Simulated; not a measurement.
Reactions of `CO[SiH2]S[SiH3]`.

Isolated molecules relaxed with PBE0-D4/def2-TZVP; ΔE leaves out vibrations. CCSD(T)/CBS is the MP2 limit (def2-TZVPP, def2-QZVPP) plus CCSD(T) − MP2 in def2-TZVPP, frozen cores. This one scheme is used for every species. Double bonds are as drawn, so ΔE can hold a change between cis and trans. For Mg, Se outer-core shells are correlated without core-valence functions, which leaves a few kJ/mol of doubt a bond. Scalar relativity is left out up to krypton. Each species was taken in one conformer, which may not be the lowest.

Question: Order these by ΔE at CCSD(T)/CBS, lowest first. (Best estimate.)
A. `CO[SiH2]S[SiH3]` + `C#N` → `CO[SiH2]C#N` + `[SiH3]S`
B. `CO[SiH2]S[SiH3]` + CH₃SH → `CO[SiH2]SC` + `[SiH3]S`
C. `CO[SiH2]S[SiH3]` + `[OH][Al]([OH])[F]` → `[OH][Al]([F])[O][SiH3]` + `CO[SiH2]S`
D. `CO[SiH2]S[SiH3]` + `BC` → `BC[SiH2]S[SiH3]` + CH₃OH
E. `CO[SiH2]S[SiH3]` + `C#CO` → `C#CO[SiH3]` + `CO[SiH2]S`
F. `CO[SiH2]S[SiH3]` + H–F → `CO[SiH2]F` + `[SiH3]S`
G. `CO[SiH2]S[SiH3]` + `[OH][Mg][SH]` → `[SiH3][O][Mg][SH]` + `CO[SiH2]S`
H. `CO[SiH2]S[SiH3]` + `C/N=C/[SeH]` → `C/N=C\[Se]C` + `O[SiH2]S[SiH3]`

Answer: F (-17.9 kcal/mol), H (-15.6 kcal/mol), G (-12.7 kcal/mol), C (-9.1 kcal/mol), E (-4.9 kcal/mol), B (+1.4 kcal/mol), A (+7.5 kcal/mol), D (+20.1 kcal/mol).

Largest T1 diagnostic: 0.014, for `C#N`.

Wall-clock times of runs on species here: PBE0-D4/def2-TZVP vibrational analysis (17 runs), 1.2 s to 3.7 min each. They ran on 2 to 4 threads of various AMD EPYC, Arm Neoverse and Intel Xeon processors (where recorded), plus one NVIDIA H100 GPU for 2 of the runs. Some shared hosts and GPUs; development build.
